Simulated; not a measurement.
`[NH2][Al]([Cl])[Br]` + `BC(C)(C)F` → `[NH2][Al]([F])[Br]` + `BC(C)(C)Cl`  (redistribution)

Program: an electronic-structure code. Geometries: PBE0-D4/def2-TZVP. ΔE: electronic, gas phase. CCSD(T)/CBS adds triple-zeta CCSD(T) − MP2 to the extrapolated MP2 energy (def2 sets, frozen cores). Functionals use def2-TZVPP. B3LYP here is the variant with VWN-RPA as its local correlation; programs differ in this. For Br outer-core shells are correlated without core-valence functions, which leaves a few kJ/mol of doubt a bond. Scalar relativity is left out up to krypton. Each species was taken in one conformer, which may not be the lowest. Close contacts that the SMILES don't draw, and that count in the energies: Cl···B 2.09 Å in `BC(C)(C)Cl`.

`[NH2][Al]([Cl])[Br]`:

```xyz
6

N    -0.930    0.311   -0.359
Al    0.625   -0.182    0.267
Cl    1.501    0.884    1.827
Br    1.674   -1.957   -0.608
H    -1.458    1.097   -0.017
H    -1.413   -0.154   -1.110
```

`BC(C)(C)F`:

Z-matrix (Å, degrees):
```
C
C 1 1.523
C 1 1.523 2 111.3
B 1 1.563 2 110.5 3 123.3
F 1 1.409 2 106.6 3 -115.9
H 2 1.091 1 110.9 3 -61.2
H 2 1.092 1 111.3 3 177.9
H 2 1.093 1 109.2 3 58.7
H 3 1.091 1 110.8 2 61.2
H 3 1.093 1 109.2 2 -58.6
H 3 1.092 1 111.3 2 -177.8
H 4 1.196 1 118.2 2 -62.1
H 4 1.193 1 121.4 2 117.8
```

`[NH2][Al]([F])[Br]`:

```xyz
6

N    -0.007    0.853   -0.552
Al    0.120   -0.564    0.461
F     1.341   -0.678    1.552
Br   -1.355   -2.238    0.302
H     0.627    1.634   -0.522
H    -0.726    0.994   -1.241
```

`BC(C)(C)Cl`:

Cartesian coordinates in Å:
```
B 0.883 -0.906 1.029
C 0.063 0.030 0.086
C 0.572 0.365 -1.285
C -1.421 0.170 0.252
Cl 0.931 1.160 1.354
H 0.336 -1.405 1.967
H 1.980 -1.244 0.698
H 0.193 -0.398 -1.973
H 0.213 1.337 -1.634
H 1.660 0.344 -1.326
H -1.787 1.140 -0.092
H -1.726 0.011 1.286
H -1.896 -0.603 -0.362
```

```tsv
level	ΔE (kJ/mol)	difference from CCSD(T)/CBS
PBE-D4	-70.2	-5.1
r2SCAN-D4	-64.0	1.1
PBE0-D4	-62.3	2.8
B3LYP-D4	-58.6	6.5
ωB97X-V	-50.9	14.2
ωB97M-V	-58.3	6.8
B2PLYP	-61.1	4.0
B3LYP	-54.3	10.8
HF/def2-TZVPP	-22.5	42.6
MP2/def2-TZVPP	-75.6	-10.5
SCS-MP2/def2-TZVPP	-65.6	-0.5
CCSD/def2-TZVPP	-56.4	8.7
HF/def2-QZVPP	-25.1	40.0
MP2/def2-QZVPP	-77.1	-12.0
MP2/CBS(def2)	-76.7	-11.6
CCSD/CBS(def2)	-57.5	7.6
CCSD(T)/CBS	-65.1	0
```

Largest T1 diagnostic among the species: 0.011.

The D4 term adds −4.3 kJ/mol with B3LYP and −2.1 kJ/mol with PBE0; it sums over pairs of atoms, weighted by their polarisabilities, and B3LYP, whose exchange is more repulsive, gets the larger term. In def2-TZVPP, CCSD(T) changes the Hartree–Fock value by −41.4 kJ/mol (the triples alone add −7.6 kJ/mol) and MP2 changes it by −53.1 kJ/mol. From PBE to PBE0 (25 % exact exchange), in def2-TZVPP and without D4, ΔE moves by +7.4 kJ/mol.

CCSD(T)/CBS has its own doubt, a few kJ/mol and more with outer-core shells, so smaller differences from it don't rank the levels.

Wall times of runs on species here (6 to 13 atoms): PBE-D4/def2-TZVPP single point (4 runs), 2 to 2.9 s each; B3LYP-D4/def2-TZVPP single point (4 runs), 3.7 to 5.5 s each; B97M-V/def2-TZVPP single point (3 runs), 6.5 to 10 s each; wB97M-V/def2-TZVPP single point (4 runs), 9.5 to 13 s each; PBE0-D4/def2-TZVP relaxation (4 runs), 19 to 39 s each; CCSD(T)/def2-TZVPP single point (4 runs), 59 s to 3.5 min each. They ran on 2 to 4 threads of Arm Neoverse V1 (where recorded). Some hosts were shared with other jobs. The program was a development build.
